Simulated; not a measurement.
Series: H-ended Si [110] rods of face-fused adamantane cages. Isolated molecules, 0 K electronic values unless said otherwise. Each species was relaxed from one start; no search for lower structures was made at this level. All members: neutral, multiplicity 1. Level: PBE-D3(BJ)/def2-SVP.

```
species                 n (atoms other than H)     1/n  HOMO–LUMO gap (eV)
----------------------  ----------------------  ------  ------------------
Si30H36 rod of 6 cages                      30  0.0333            withheld
Si22H28 rod of 4 cages                      22  0.0455                3.75
Si18H24 rod of 3 cages                      18  0.0556                4.09
Si14H20 rod of 2 cages                      14  0.0714                4.43
Si10H16 rod of 1 cage                       10  0.1000                4.96
```

Problem. Fit HOMO–LUMO gap = a + b·x to the 4 complete rows by least squares, with x = 1/n. Give a, b and the rms residual, and predict the withheld value.

Solution. Means of the 4 rows: x̄ = 0.068125, ȳ = 4.3075 eV. Σ(x − x̄)² = 0.0016955 and Σ(x − x̄)(y − ȳ) = 0.036537, so b = 21.549 and a = ȳ − b·x̄ = 2.839 eV. The rms residual is 0.054 eV. At x = 0.0333 the line gives 3.56 eV, outside the range of the fitted rows. The run for Si30H36 rod of 6 cages gave 3.26 eV, so the line is off by 0.30 eV, more than twice the rms residual.

Codes: unnamed code.
